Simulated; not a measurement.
Problem. Spin polarisation of the 5f12 shell in neutral fermium. Start: [Rn] 5f(up 6, down 6) 7s2; electrons of 5f are moved from spin down to spin up, other shells keep equal spins. Method: scalar-relativistic Kohn-Sham, LDA (Slater exchange, Perdew-Wang correlation), spin-polarised, spherical densities, finite nucleus; Fermi nuclear charge, rms radius of each element as measured or else 0.836 A^(1/3) + 0.57 fm; computed with a radial shooting solver on a logarithmic mesh with Libxc functionals. Estimate the energy gained and the exchange splitting at a moment of 2 Bohr magnetons.

Solution. At moment 2 the spin-polarisation energy is -0.530 eV and the 5f exchange splitting 1.061 eV, that is 0.530 eV per Bohr magneton; E = -I m^2/4 would give I = 0.530 eV.

Cost: two timed runs behind this needed 0.39 s of wall time each, on one thread (processor not recorded).
